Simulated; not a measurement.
Problem. The mean radii <r> (bohr) of the occupied orbitals of an atom or ion are listed with their occupations. All-electron calculation, scalar-relativistic Kohn-Sham, r2SCAN, spin-polarised, spherical densities, finite nucleus; meta-GGA in the generalised Kohn-Sham scheme; Fermi nuclear charge, rms radius of each element as measured or else 0.836 A^(1/3) + 0.57 fm. Program: a radial shooting solver on a logarithmic mesh with Libxc functionals.

| orbital | occ. | <r> |
|---|---|---|
| 1s | 2 | 0.01480 |
| 2s | 2 | 0.06221 |
| 2p | 6 | 0.05719 |
| 3s | 2 | 0.1603 |
| 3p | 6 | 0.1634 |
| 3d | 10 | 0.1484 |
| 4s | 2 | 0.3500 |
| 4p | 6 | 0.3745 |
| 4d | 10 | 0.3909 |
| 4f | 14 | 0.3966 |
| 5s | 2 | 0.7495 |
| 5p | 6 | 0.8410 |
| 5d | 10 | 0.9942 |

Name the element and its charge. Open shells, if any, are filled with parallel spins first.

Solution. Z = 87, francium, charge +9: Fr9+ in [Xe] 4f14 5d10. The 1s radius gives Z: for a bare nucleus <r> = (2 gamma + 1)/(2Z) with gamma = sqrt(1 - (Z/c)^2), 0.01463 bohr for Z = 87, and screening makes it slightly larger (0.01480 here). The occupations add up to 78, and the charge is Z minus that.

The calculation behind this took 0.24 s of wall time on one thread (processor not recorded).
